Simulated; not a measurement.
`OC[NH][GeH3]`, charge 0, multiplicity 1.

(1) Give a relaxed structure at PBE0-D4/def2-TZVP (the Gaussian-basis code of the program). (Estimate.)

Results:

(1) The calculation gave: 
```xyz
11

O    -0.1322    0.2657   -1.7386
C     0.0092   -0.8451   -0.8560
N    -0.5525   -0.5580    0.4136
Ge    0.1731    0.8419    1.3805
H     0.3274    0.0702   -2.5605
H    -0.4888   -1.7265   -1.2820
H     1.0745   -1.0796   -0.7263
H    -1.5627   -0.5430    0.3779
H     1.6944    0.6350    1.3224
H    -0.3530    0.6967    2.8179
H    -0.1893    2.2425    0.8512
```
This is one stationary point; other conformers may exist.

Wall-clock time of a run on this molecule (11 atoms): PBE0-D4/def2-TZVP relaxation, 39 s. It ran on 4 threads of Arm Neoverse V1. The host was shared with other jobs. The program was a development build.
